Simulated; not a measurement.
Reactions of ClGaH$_{3}$NS, SMILES `[NH2][Ga]([SH])[Cl]`.

Isolated molecules relaxed with PBE0-D4/def2-TZVP; ΔE leaves out vibrations. CBS: MP2 limit from def2 TZ/QZ plus the TZ coupled-cluster correction, frozen cores. This one scheme is used for every species, atoms too. Open shells (•) are unrestricted, without spin–orbit coupling. Spin–orbit coupling would lower the free atoms: a little for Cl, S; clearly for Ga. def2 core potentials past Kr. Bonds to Br, Ga, In, Ti are less sure, by a few kJ/mol each and by 10 to 20 or more in all where they break to atoms, as the def2 sets lack core-valence functions. Scalar relativity is left out up to krypton. One conformer a species, not always the lowest.

Q: Order these by ΔE at CCSD(T)/CBS, lowest first. (An estimate is asked.)
A. `[NH2][Ga]([SH])[Cl]` + silanol → `[NH2][Ga]([Cl])[O][SiH3]` + H₂S
B. `[NH2][Ga]([SH])[Cl]` + `C[N](C)[In]([NH2])[Cl]` → `C[N](C)[Ga]([NH2])[SH]` + `[NH2][In]([Cl])[Cl]`
C. `[NH2][Ga]([SH])[Cl]` + `F[SiH3]` → `[NH2][Ga]([SH])[SiH2]F` + HCl
D. `[NH2][Ga]([SH])[Cl]` + `CNBCBr` → `C[NH][Ga]([SH])[Cl]` + `NBCBr`
E. `[NH2][Ga]([SH])[Cl]` → Cl• + Ga• + 3 H• + N• + S•
F. `[NH2][Ga]([SH])[Cl]` + dimethylamine → `C[N](C)[Ga]([NH2])[SH]` + HCl
G. `[NH2][Ga]([SH])[Cl]` + H₂S → `[NH2][Ga]([SH])[SH]` + HCl
H. `[NH2][Ga]([SH])[Cl]` + `[SH][Ti]([SH])([SH])[SH]` → `[NH2][Ga]([SH])[SH]` + `[SH][Ti]([SH])([SH])[Cl]`

A: H (-0.29 eV), B (-0.18 eV), D (0.00 eV), A (+0.17 eV), G (+0.32 eV), F (+0.87 eV), C (+1.11 eV), E (+22.19 eV).

Largest T1 diagnostic: 0.029, for `[SH][Ti]([SH])([SH])[SH]`, so its coupled-cluster energy is less sure.

Wall times of runs on species here (2 to 15 atoms): PBE0-D4/def2-TZVP relaxation (17 runs), 0.6 s to 2.3 min each on 2 to 4 threads, plus one NVIDIA H100 GPU for 5 of the runs; PBE0-D4/def2-TZVP vibrational analysis (12 runs), 1.5 s to 6.8 min each on 2 to 4 threads, plus one NVIDIA H100 GPU for one of the runs. They ran on various AMD EPYC, Arm Neoverse and Intel Xeon processors (where recorded). Some hosts and some GPUs were shared with other jobs. The program was a development build.
